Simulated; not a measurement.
Reactions of `Nc1cccnc1`.

Program: an electronic-structure code. Geometries: PBE0-D4/def2-TZVP. ΔE: electronic, gas phase. CCSD(T)/CBS is the MP2 limit (def2-TZVPP, def2-QZVPP) plus CCSD(T) − MP2 in def2-TZVPP, frozen cores. This one scheme is used for every species, atoms too. Functionals use def2-TZVPP. B3LYP here is the variant with VWN-RPA as its local correlation; programs differ in this. No spin–orbit coupling; open shells (•) take unrestricted orbitals. Spin–orbit coupling would lower the free atoms: a little for C. Each species was taken in one conformer, which may not be the lowest.

```csv
reaction,CCSD(T)/CBS(def2) (kJ/mol)
`Nc1cccnc1` + H₂ → `c1ccncc1` + NH₃,?
`Nc1cccnc1` + H₂O → `Oc1cccnc1` + NH₃,18
`Nc1cccnc1` → `CC(C)(C#N)C#N`,60
`Nc1cccnc1` → 5 C• + 6 H• + 2 N•,5883
```

(1) Fill in the missing values. (An estimate is asked.)

Largest T1 diagnostic: 0.012, for `CC(C)(C#N)C#N`.

Answers

(1) The calculation gave: `Nc1cccnc1` + H₂ → `c1ccncc1` + NH₃: -70.6 kJ/mol.

Wall-clock times of runs on species here: PBE0-D4/def2-TZVP vibrational analysis (7 runs), 0.15 s to 4.6 min each. They ran on 2 to 4 threads of various AMD EPYC, Arm Neoverse and Intel Xeon processors (where recorded), plus one NVIDIA H100 GPU for 2 of the runs. Some shared hosts and GPUs; development build.
